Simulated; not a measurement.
Series: Si29H36 with surface Si-H replaced by Si-Br. Isolated molecules, 0 K electronic values unless said otherwise. Each species was relaxed from one start; no search for lower structures was made at this level.

The HOMO–LUMO gap from two functionals at the same geometries (PBE-D3(BJ)/def2-SVP), both: PBE-D3(BJ)/def2-SVP and PBE0-D3(BJ)/def2-SVP.

| species | PBE0-D3(BJ)/def2-SVP (eV) |
|---|---|
| 0 of 12 monohydride sites (Si29H36 nanodot) | 5.35 |
| 1 of 12 monohydride sites (Si29H35(Br)1 nanodot, groups spread as far apart as possible) | 5.21 |
| 2 of 12 monohydride sites (Si29H34(Br)2 nanodot, groups spread as far apart as possible) | 5.08 |
| 4 of 12 monohydride sites (Si29H32(Br)4 nanodot, groups spread as far apart as possible) | 5.08 |

### Question
What does PBE-D3(BJ)/def2-SVP give for each?

### Answer

- 0 of 12 monohydride sites (Si29H36 nanodot): 3.78
- 1 of 12 monohydride sites (Si29H35(Br)1 nanodot, groups spread as far apart as possible): 3.60
- 2 of 12 monohydride sites (Si29H34(Br)2 nanodot, groups spread as far apart as possible): 3.46
- 4 of 12 monohydride sites (Si29H32(Br)4 nanodot, groups spread as far apart as possible): 3.46
Over these rows, drawn at random from the members with no instability flagged (it was tested for open shells, ions and some series alone), PBE minus PBE0-D3(BJ): mean -1.60 eV, from -1.62 eV to -1.57 eV.
